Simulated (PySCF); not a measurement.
Cartesian coordinates (Å):
```xyz
8

B      2.3301     0.0991    -0.3309
Al     0.6908    -0.3392     0.8394
Si    -1.6916    -0.0997     0.0616
H      3.4705    -0.0117     0.0439
H      2.1778     0.4941    -1.4630
H     -2.5271     0.8130     0.9198
H     -1.9607     0.4205    -1.3286
H     -2.4899    -1.3761     0.0944
```
Charge -1, spin multiplicity 3.

### Question
Predict the total energy and highest occupied spin orbital from B3LYP-D3(BJ)/def2-TZVPD in PySCF.

### Answer

```yaml
total_energy: -15233.54 eV
highest_occupied_spin_orbital: -0.11 eV
```
